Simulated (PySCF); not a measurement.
BH3S. Atoms are numbered in the order given.

```xyz
5

B     -0.0264    -1.2150     0.0000
H      1.0062    -1.8099     0.0000
H     -1.0830    -1.7637     0.0000
S      0.0891     0.5500     0.0000
H     -1.2174     0.8490     0.0000
```

The structure is a stationary point at ωB97X-D3(BJ)/def2-TZVP.

These are PySCF with B3LYP/def2-TZVPD values and carry that method's errors.

Mulliken values depend strongly on the basis, most of all with diffuse functions as here. Atomic charges (e):

| atom | Mulliken | meta-Löwdin | IAO |
|---|---|---|---|
| B1 | 0.17 | -0.17 | -0.17 |
| H2 | -0.03 | 0.02 | 0.02 |
| H3 | -0.04 | 0.02 | 0.02 |
| S4 | -0.25 | 0.03 | 0.03 |
| H5 | 0.15 | 0.09 | 0.09 |
